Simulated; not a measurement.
Reactions of `[SiH3][SiH2][SiH2][GeH2][SiH2][GeH3]`.

Computed with an electronic-structure code on PBE0-D4/def2-TZVP structures; ΔE is electronic, products minus reactants. CCSD(T)/CBS adds triple-zeta CCSD(T) − MP2 to the extrapolated MP2 energy (def2 sets, frozen cores). This one scheme is used for every species. DFT in def2-TZVPP. For Ge, Mg outer-core shells are correlated without core-valence functions, which leaves a few kJ/mol of doubt a bond. Scalar relativity is left out up to krypton. Each species was taken in one conformer, which may not be the lowest.

```csv
reaction,B2PLYP (eV),CCSD(T)/CBS(def2) (eV)
`[SiH3][SiH2][SiH2][GeH2][SiH2][GeH3]` + CH₃NH₂ → `[SiH3][SiH2][SiH2][GeH3]` + `NC[SiH2][GeH3]`,0.42,0.50
`[SiH3][SiH2][SiH2][GeH2][SiH2][GeH3]` + `CCSS` → `CCSS[SiH3]` + `[SiH3][SiH2][GeH2][SiH2][GeH3]`,-0.53,-0.50
`[SiH3][SiH2][SiH2][GeH2][SiH2][GeH3]` + `CO[SiH3]` → `C[O][GeH3]` + `[SiH3][SiH2][SiH2][GeH2][SiH2][SiH3]`,0.84,0.85
`[SiH3][SiH2][SiH2][GeH2][SiH2][GeH3]` + `[SiH3][SiH2][SiH3]` → `[SiH3][SiH2][GeH3]` + `[SiH3][SiH2][SiH2][GeH2][SiH2][SiH3]`,0.01,0.00
`[SiH3][SiH2][SiH2][GeH2][SiH2][GeH3]` + `BN([SiH3])C=C` → `B[N]([GeH3])C=C` + `[SiH3][SiH2][SiH2][GeH2][SiH2][SiH3]`,0.51,0.49
`[SiH3][SiH2][SiH2][GeH2][SiH2][GeH3]` + `[OH][Mg][F]` → `[F][Mg][O][SiH3]` + `[SiH3][SiH2][GeH2][SiH2][GeH3]`,-1.23,-1.15
`[SiH3][SiH2][SiH2][GeH2][SiH2][GeH3]` + `O[SiH2][S][GeH3]` → `O[SiH2]S[SiH2][SiH3]` + `[GeH3][SiH2][GeH2][SiH2][GeH3]`,-0.22,-0.22
`[SiH3][SiH2][SiH2][GeH2][SiH2][GeH3]` + `OC(O)O` → `OC(O)O[SiH3]` + `[SiH3][SiH2][GeH2][SiH2][GeH3]`,-0.86,-0.77
`[SiH3][SiH2][SiH2][GeH2][SiH2][GeH3]` + H₂S → `S[SiH2][GeH3]` + `[SiH3][SiH2][SiH2][GeH3]`,-0.32,-0.21
`[SiH3][SiH2][SiH2][GeH2][SiH2][GeH3]` + `C=N` → `C=N[SiH2][GeH3]` + `[SiH3][SiH2][SiH2][GeH3]`,-0.11,0.04
```

Largest T1 diagnostic: 0.013, for `[SiH3][SiH2][SiH2][GeH2][SiH2][SiH3]`.

Wall times of runs on species here (3 to 20 atoms): PBE0-D4/def2-TZVPP single point (25 runs), 0.25 to 12 s each on 2 to 8 threads, plus one NVIDIA H100 GPU for 6 of the runs; PBE0-D4/def2-TZVP vibrational analysis (15 runs), 2.9 s to 9.5 min each on 2 to 8 threads, plus one NVIDIA H100 GPU for one of the runs. They ran on various AMD EPYC, Arm Neoverse and Intel Xeon processors (where recorded). Some hosts and some GPUs were shared, so the times are rough. The program was a development build.
